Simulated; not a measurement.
Ho2+, configuration [Kr] 4d10 4f12 5s1 5p6 (not the ground configuration). All-electron calculation, Dirac Kohn-Sham, PW91, spin-unpolarised, spherical densities, finite nucleus; open shells fill j = l - 1/2 first; Fermi nuclear charge, rms radius 5.2022 fm. Program: a radial shooting solver on a logarithmic mesh with Libxc functionals.

Normalised radial functions P(r) = r R(r) (large component), r in bohr:

r,5p1/2,6s1/2,5d3/2
0.002176,0.0088,0.0306,0.0000
0.00295,0.0130,0.0376,0.0001
0.003966,0.0191,0.0448,0.0001
0.005375,0.0286,0.0520,0.0003
0.007284,0.0431,0.0574,0.0007
0.009872,0.0643,0.0585,0.0015
0.01338,0.0943,0.0520,0.0031
0.01813,0.1335,0.0340,0.0066
0.02457,0.1780,0.0025,0.0137
0.0333,0.2156,-0.0396,0.0272
0.04514,0.2213,-0.0794,0.0510
0.06117,0.1609,-0.0920,0.0877
0.0829,0.0122,-0.0514,0.1342
0.1115,-0.1853,0.0382,0.1720
0.1511,-0.3197,0.1241,0.1677
0.2047,-0.2213,0.1072,0.0809
0.2775,0.1300,-0.0420,-0.0851
0.376,0.4550,-0.1864,-0.2424
0.5096,0.3660,-0.1274,-0.2555
0.6907,-0.1722,0.1265,-0.0657
0.9361,-0.7500,0.3157,0.2442
1.269,-0.9582,0.2104,0.5270
1.719,-0.7529,-0.1547,0.6701
2.312,-0.4012,-0.5120,0.6414
3.133,-0.1357,-0.6365,0.4823
4.246,-0.0272,-0.4753,0.2760
5.754,-0.0025,-0.1946,0.0986
7.798,-0.0001,-0.0423,0.0203
10.57,0.0000,-0.0042,0.0020

5p1/2: eigenvalue -43.798 eV, 3 radial nodes at r = 0.0845, 0.252, 0.636 bohr, <r> = 1.44 bohr, 90 % of the charge inside 2.12 bohr. 6s1/2 (empty): eigenvalue -15.041 eV, 5 radial nodes at r = 0.0251, 0.0994, 0.259, 0.601, 1.53 bohr, <r> = 3.36 bohr, 90 % of the charge inside 4.78 bohr. 5d3/2 (empty): eigenvalue -14.068 eV, 2 radial nodes at r = 0.240, 0.741 bohr, <r> = 2.43 bohr, 90 % of the charge inside 3.81 bohr.

The calculation behind this took 0.17 s of wall time on one thread (processor not recorded).
